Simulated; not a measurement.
Exchange energies: the exact (Fock) value of the Kohn-Sham orbitals and density-functional approximations, in hartree. Species: Ir4+ [Xe] 4f14 5d5; No [Rn] 5f14 7s2; Rn3+ [Hg] 6p3; Cm3+ [Rn] 5f7. Calculated with a radial shooting solver on a logarithmic mesh with Libxc functionals: non-relativistic Kohn-Sham, exchange-only PBE, spin-polarised, spherical densities, point nucleus. Every spin shell is full or empty, so the densities are truly spherical. Functionals are evaluated on that one density, not self-consistently.

| functional | Ir4+ | No | Rn3+ | Cm3+ |
|---|---|---|---|---|
| exact | -322.611 | -511.644 | -386.490 | -461.878 |
| LDA | -310.23 | -494.47 | -372.11 | -445.65 |
| B88 | -322.97 | -512.13 | -386.59 | -462.10 |
| PBE | -321.64 | -510.18 | -385.04 | -460.30 |
| PBEsol | -316.85 | -503.55 | -379.60 | -454.13 |
| OPTX | -328.75 | -523.01 | -394.00 | -471.57 |
| WC | -320.70 | -509.01 | -384.02 | -459.19 |
| AM05 | -310.91 | -495.27 | -372.83 | -446.43 |
| B86b | -322.76 | -511.76 | -386.33 | -461.77 |
| G96 | -324.25 | -514.30 | -388.16 | -464.04 |
| APBE | -323.57 | -512.87 | -387.24 | -462.80 |
| TPSS | -321.41 | -509.37 | -384.64 | -459.67 |
| MS2 | -320.60 | -508.37 | -383.79 | -458.73 |
| Tao-Mo | -320.06 | -507.63 | -383.15 | -458.02 |
| MVS | -322.97 | -511.92 | -386.66 | -462.03 |

Time and hardware: 4 timed runs behind this took 0.25 to 0.4 s of wall time each, on one thread (processor not recorded).
